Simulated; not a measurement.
All-electron atom: the lawrencium ion Lr32+ in [Xe] 4f14 5d3 (the NIST ground configuration).

Calculated with a radial shooting solver on a logarithmic mesh with Libxc functionals: scalar-relativistic Kohn-Sham, PBE, spin-polarised, spherical densities, point nucleus; open shells are filled with parallel spins first (spin-orbit coupling, left out, can overturn this in heavy ions).

Energy parts (hartree):
| part | energy |
|---|---|
| total | -37101.7891 |
| kinetic | 46603.5631 |
| electron-nucleus | -94039.6916 |
| Hartree | 10876.4085 |
| exchange-correlation | -542.0691 |

Orbitals (lengths in bohr, moments of r in powers of bohr; r(max) is where P^2 peaks):
| orbital | occ. | eigenvalue (hartree) | <r> | r(max) | <r^4> | <1/r> |
|---|---|---|---|---|---|---|
| 1s up | 1 | -5708.234 | 0.01138 | 0.006451 | 1.032e-07 | 154.8 |
| 1s down | 1 | -5708.234 | 0.01138 | 0.006451 | 1.032e-07 | 154.8 |
| 2s up | 1 | -1145.806 | 0.04775 | 0.04001 | 0.00001329 | 36.47 |
| 2s down | 1 | -1145.763 | 0.04775 | 0.04001 | 0.00001329 | 36.48 |
| 2p up | 3 | -911.5914 | 0.04633 | 0.03566 | 0.00001403 | 27.99 |
| 2p down | 3 | -911.5524 | 0.04633 | 0.03566 | 0.00001403 | 27.99 |
| 3s up | 1 | -325.4199 | 0.1237 | 0.1144 | 0.0004673 | 13.23 |
| 3s down | 1 | -325.4002 | 0.1237 | 0.1144 | 0.0004672 | 13.23 |
| 3p up | 3 | -262.0654 | 0.1310 | 0.1205 | 0.0006223 | 10.91 |
| 3p down | 3 | -262.0444 | 0.1310 | 0.1205 | 0.0006222 | 10.91 |
| 3d up | 5 | -217.3874 | 0.1200 | 0.09911 | 0.0004889 | 9.965 |
| 3d down | 5 | -217.3537 | 0.1200 | 0.09912 | 0.0004889 | 9.964 |
| 4s up | 1 | -113.0219 | 0.2639 | 0.2530 | 0.008770 | 5.828 |
| 4s down | 1 | -112.9820 | 0.2639 | 0.2530 | 0.008767 | 5.827 |
| 4p up | 3 | -92.29892 | 0.2894 | 0.2764 | 0.01300 | 4.933 |
| 4p down | 3 | -92.26236 | 0.2893 | 0.2764 | 0.01298 | 4.933 |
| 4d up | 5 | -75.17182 | 0.2975 | 0.2781 | 0.01553 | 4.456 |
| 4d down | 5 | -75.12745 | 0.2973 | 0.2782 | 0.01548 | 4.457 |
| 4f up | 7 | -58.35227 | 0.2835 | 0.2355 | 0.01436 | 4.130 |
| 4f down | 7 | -58.30684 | 0.2833 | 0.2355 | 0.01428 | 4.132 |
| 5s up | 1 | -50.72557 | 0.5096 | 0.5013 | 0.1136 | 2.852 |
| 5s down | 1 | -50.53255 | 0.5086 | 0.5003 | 0.1130 | 2.861 |
| 5p up | 3 | -43.33242 | 0.5634 | 0.5558 | 0.1711 | 2.477 |
| 5p down | 3 | -43.10793 | 0.5628 | 0.5549 | 0.1709 | 2.482 |
| 5d up | 3 | -36.58257 | 0.6068 | 0.5967 | 0.2368 | 2.226 |
| 5d down | 0 | -36.35179 | 0.6069 | 0.5959 | 0.2375 | 2.227 |

The highest occupied level is 5d up at -995.46 eV. The density falls to 0.001 e/bohr^3 at r = 1.38 bohr. Spin moment in Bohr magnetons: 3. Summed over all electrons, <r^2> = 7.326 bohr^2, which gives a Langevin (diamagnetic) susceptibility term of -5.8 x 10^-6 cm^3/mol.

The run behind this took 0.4 s of wall time on one thread (processor not recorded).
